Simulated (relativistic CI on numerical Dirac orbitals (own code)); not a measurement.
# One change at a time: Rg94+

Base calculation: Dirac-Coulomb-Breit CI, KLI orbitals optimised for each configuration, model QED (radiative potential, 1s self-energy scaled to tabulated hydrogen-like ionisation energies up to Z = 110 and extrapolated), unscaled Slater integrals.

Configurations in the expansion (outside the closed core [Ne]): 3s²3p⁵, 3s²3p⁴3d, 3s3p⁶, 3s3p⁵3d, 3s3p⁴3d², 3p⁶3d, 3s²3p⁴4s, 3s²3p³3d4p, 3s²3p⁴4p, 3s3p⁴3d4s, 3s²3p⁴4d, 3p⁶4s, 3s²3p⁴4f, 3s3p⁵4s, 3p⁶4p, 3s3p⁵4p, 3p⁵3d4p, 3s²3p⁴5s, 3s3p⁵4d, 3s²3p³4s4p, 3s3p⁵4f, 3s²3p⁴5p, 3s²3p⁴5d, 3s²3p⁴5f, 3s²3p⁴5g, 3s3p⁴4s², 3s²3p⁴6s, 3s²3p⁴6p, 3s²3p³3d², 3s²3p²3d³, 3s3p³3d³, 3s²3p²3d²4s, 3s²3p²3d²4p, 3s²3p²3d²4d, 3p⁵3d², 3p⁴3d³, 3p⁴3d²4s, 3p⁴3d²4p, 3p⁴3d²4d, 3s²3p³3d4s, 3s3p³3d²4s, 3s²3p²3d4s², 3s²3p²3d4s4p, 3s²3p²3d4s4d, 3p⁵3d4s, 3p⁴3d4s², 3p⁴3d4s4p, 3p⁴3d4s4d, 3s²3p³4s², 3s3p³3d4s², 3s²3p²4s²4p, 3s²3p²4s²4d, 3s²3p³4p², 3s²3p²3d4p², 3s3p³3d4p², 3s²3p²4s4p², 3s²3p²4p³, 3s²3p²4p²4d. Double excitations out of closed p, d and f shells are left out; levels of such configurations are missing from the list, as are those of other unlisted configurations, and high levels can miss mixing partners. These lack a partner that the ground configuration has and come out too high: 3s²3p⁴4f, 3s3p⁵4p, 3s²3p⁴5s, 3s3p⁵4d, 3s3p⁵4f.

Variants: (1) Breit term removed; (2) QED terms removed. Shifts of the energy above 3s²3p⁵ ²P°3/2, in eV, for the lowest level and the first level of each name with at least 55 % of one term (blank where a level changes its place among those of its configuration and J or its character, or is not in the variant):

```json
{"Level": "3s²3p⁵ ²P°3/2", "Base": "0.00", "Δ(1)": "0.00", "Δ(2)": "0.00"}
{"Level": "3s²3p⁴3d ⁴F9/2", "Base": "916.12", "Δ(1)": "+15.80", "Δ(2)": "+4.98"}
{"Level": "3s²3p⁴3d ²P1/2", "Base": "934.75", "Δ(1)": "+12.33", "Δ(2)": "+5.00"}
{"Level": "3s²3p⁴3d ²D5/2", "Base": "967.33", "Δ(1)": "+11.28", "Δ(2)": "+5.01"}
{"Level": "3s²3p⁵ ²P°1/2", "Base": "2797.29", "Δ(1)": "+26.54", "Δ(2)": "+1.03"}
```

At this charge energies of transitions that change n are usually good to better than 1 %, and those within a shell (Δn = 0) to a few per cent.

Ionisation energy from the two ground configurations alone: base 15366.1 eV; Breit term removed 15390.7 eV; QED terms removed 15371.6 eV.

LS names give the leading component of a level, which can be under half, so a name can repeat, a term be missing and a line seem to break the LS rules.

Cost: 3 timed runs behind this took 11 to 14 s of wall time each, on one thread of Arm Neoverse V1. The hosts were shared, so the times are rough.
